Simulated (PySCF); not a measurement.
Cost against size for one kind of job: GIAO PBE0/pcSseg-1 NMR shielding, non-relativistic, gas phase (PySCF); work: shieldings, ring-centre shieldings, charges and field gradients. Hardware: one thread, Arm Neoverse V1 (aarch64), no GPU (shared host). Other jobs ran on the host; a repeat could differ by tens of per cent or more.

```tsv
species (SMILES)	atoms	electrons	basis functions	SCF cycles	wall time
NC[SiH]1NCCN1	18	64	181	13	23 s
CCc1ccpcn1	16	66	183	14	24 s
Cc1ccpc(C)n1	16	66	183	14	24 s
CPc1cccnc1	16	66	183	14	?
Cc1cnpc(C)c1	16	66	183	14	29 s
N#C[C@@H]1CC[C@@]1(F)CF	16	68	188	14	32 s
N#C[C@@]1(F)CC[C@@H](F)C1	16	68	188	15	27 s
O=S1(=O)CCCCC1	18	72	193	14	30 s
OCC1=C(O[SiH2]O)[C@H]1F	16	78	195	14	38 s
[SeH]CC1CCCC1	19	82	203	12	?
CCC[C@@H]1C[C@@H]1[SeH]	19	82	203	12	37 s
Clc1cc2cccccc-2c1	18	84	229	14	?
O=C(C1CCOCC1)C(F)(F)F	21	94	249	15	66 s
```

Problem. Estimate the withheld figures.

Solution. `CPc1cccnc1`: 26 s; `[SeH]CC1CCCC1`: 43 s; `Clc1cc2cccccc-2c1`: 53 s.

Problem. Which species took longest, and how many times the shortest run?

Solution. `O=C(C1CCOCC1)C(F)(F)F`, at 66 s: about 2.9 times the shortest (23 s).
